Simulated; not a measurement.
Coulomb parameter of the 5f shell of the plutonium ion Pu3+ in the model configuration [Rn] 5f3.5 7p1.5, as a second difference U = [E(n + 0.5) + E(n - 0.5) - 2 E(n)] / (0.5)^2 with all orbitals relaxed. "Bare": the charge of the atom changes with n. "Screened": the 7p shell takes up the change at fixed total charge, which measures U(5f,5f) + U(7p,7p) - 2 U(5f,7p). Method: scalar-relativistic Kohn-Sham, PBE, spin-unpolarised, spherical densities, finite nucleus; Fermi nuclear charge, rms radius 5.8948 fm; computed with a radial shooting solver on a logarithmic mesh with Libxc functionals.

case,configuration,E - E(n) (eV)
start,[Rn] 5f3.5 7p1.5,0.000
bare +0.5,[Rn] 5f4 7p1.5,-17.757
bare -0.5,[Rn] 5f3 7p1.5,21.483
screened +0.5,[Rn] 5f4 7p1,-9.126
screened -0.5,[Rn] 5f3 7p2,10.514

U(bare) = 14.903 eV, U(screened by 7p) = 5.552 eV, against the Slater integral F0(5f,5f) = 20.438 eV with frozen orbitals.

Run times: 5 timed runs behind this took 0.13 to 0.14 s of wall time each (median 0.14 s), on one thread (processor not recorded).
